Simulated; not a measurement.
Results of a calculation; reference values are marked as such.
Species: neutral cerium. Configuration: [Xe] 4f1 5d1 6s2.

Level of theory: Dirac Kohn-Sham, PBE, spin-unpolarised, spherical densities, finite nucleus; open shells fill j = l - 1/2 first; Fermi nuclear charge, rms radius 4.8771 fm (a radial shooting solver on a logarithmic mesh with Libxc functionals).

Energy parts (hartree):
| part | energy |
|---|---|
| total | -8864.7740 |
| kinetic | 9509.8141 |
| electron-nucleus | -21591.7564 |
| Hartree | 3427.2153 |
| exchange-correlation | -210.0470 |

Orbitals (lengths in bohr, moments of r in powers of bohr; r(max) is where P^2 peaks):
| orbital | occ. | eigenvalue (hartree) | r(max) | <r^4> | <r^2> |
|---|---|---|---|---|---|
| 1s1/2 | 2 | -1478.466 | 0.01574 | 1.776e-06 | 0.0008209 |
| 2s1/2 | 2 | -236.6250 | 0.08922 | 0.0002923 | 0.01300 |
| 2p1/2 | 2 | -223.4159 | 0.06798 | 0.0001839 | 0.009534 |
| 2p3/2 | 4 | -207.0041 | 0.07324 | 0.0002293 | 0.01080 |
| 3s1/2 | 2 | -50.94999 | 0.2548 | 0.01191 | 0.08863 |
| 3p1/2 | 2 | -45.35461 | 0.2416 | 0.01109 | 0.08352 |
| 3p3/2 | 4 | -42.12941 | 0.2530 | 0.01310 | 0.09106 |
| 3d3/2 | 4 | -32.34460 | 0.2034 | 0.01004 | 0.07457 |
| 3d5/2 | 6 | -31.65205 | 0.2066 | 0.01057 | 0.07671 |
| 4s1/2 | 2 | -10.30652 | 0.5935 | 0.3056 | 0.4584 |
| 4p1/2 | 2 | -8.22808 | 0.6028 | 0.3586 | 0.4896 |
| 4p3/2 | 4 | -7.53552 | 0.6271 | 0.4215 | 0.5309 |
| 4d3/2 | 4 | -4.12306 | 0.6480 | 0.6525 | 0.6331 |
| 4d5/2 | 6 | -4.00173 | 0.6559 | 0.6873 | 0.6497 |
| 4f5/2 | 1 | -0.20115 | 0.7059 | 7.855 | 1.612 |
| 4f7/2 | 0 | -0.18897 | 0.7106 | 8.393 | 1.654 |
| 5s1/2 | 2 | -1.48697 | 1.373 | 9.880 | 2.591 |
| 5p1/2 | 2 | -0.92109 | 1.501 | 16.68 | 3.293 |
| 5p3/2 | 4 | -0.82034 | 1.567 | 20.27 | 3.622 |
| 5d3/2 | 1 | -0.11556 | 2.140 | 216.1 | 10.32 |
| 5d5/2 | 0 | -0.10818 | 2.180 | 240.5 | 10.85 |
| 6s1/2 | 2 | -0.13700 | 3.751 | 719.1 | 21.48 |
| 6p1/2 | 0 | -0.05392 | 4.737 | 2347 | 37.67 |
| 6p3/2 | 0 | -0.04734 | 4.964 | 2872 | 41.66 |

The highest occupied level is 5d3/2 at -3.144 eV. The configuration is held as typed, so some empty levels lie below it. Summed over all electrons, <r^2> = 93.16 bohr^2, which gives a Langevin (diamagnetic) susceptibility term of -73.8 x 10^-6 cm^3/mol. For comparison, the ionisation energy in NIST's Atomic Spectra Database is 5.539 eV (measured). In exact Kohn-Sham theory the highest level is minus the ionisation energy, but local and semilocal functionals leave it too shallow, through self-interaction and a potential that decays too fast; potentials with the right tail come closer. The electron density at the nucleus is 3.83e+05 e/bohr^3. The density falls to 0.001 e/bohr^3 at r = 5.44 bohr.

Beside tabulated values, note that spin-unpolarised runs miss the spin-polarisation part of the exchange energy of open shells.

The calculation behind this took 0.13 s of wall time on one thread (processor not recorded).
